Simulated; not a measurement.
Fractional charge and spin in the 7s shell of seaborgium: the spin-up occupation runs from 0 to 1 and the spin-down occupation from 0 to 1; the fullest corner is Sg, [Rn] 5f14 6d(up 2, down 2) 7s(up 1, down 1). Method: scalar-relativistic Kohn-Sham, LDA (Slater exchange, Perdew-Wang correlation), spin-polarised, spherical densities, finite nucleus; Fermi nuclear charge, rms radius of each element as measured or else 0.836 A^(1/3) + 0.57 fm; computed with a radial shooting solver on a logarithmic mesh with Libxc functionals. Energy (eV) minus the two flat planes that join the four corners (they meet along the diagonal where the two added fractions sum to one electron); zero is where a piecewise linear energy would lie.

| down \ up | 0 | 0.25 | 0.5 | 0.75 | 1 |
|---|---|---|---|---|---|
| 0 | 0.000 | -0.678 | -0.900 | -0.672 | 0.000 |
| 0.25 | -0.678 | -0.859 | -0.594 | 0.112 | -0.613 |
| 0.5 | -0.900 | -0.594 | 0.149 | -0.543 | -0.812 |
| 0.75 | -0.672 | 0.112 | -0.543 | -0.779 | -0.604 |
| 1 | 0.000 | -0.613 | -0.812 | -0.604 | 0.000 |

Corners above the fullest one (they belong to Sg+ and the next ion): (up 1, down 0) 10.231 eV, (up 0, down 1) 10.231 eV, (up 0, down 0) 27.921 eV. With half an added electron in each spin the energy lies 0.149 eV from the planes, and with half an added electron in spin up alone -0.900 eV. The planes are only a guide here: the flat-plane condition holds for ground states with one frontier orbital, while this shell lies below other occupied shells, so the corners above the fullest one are inner-hole states and not the ground states of those ions.

Cost: 15 timed runs behind this needed 0.72 to 9.2 s of wall time each (median 0.79 s), on one thread (processor not recorded).
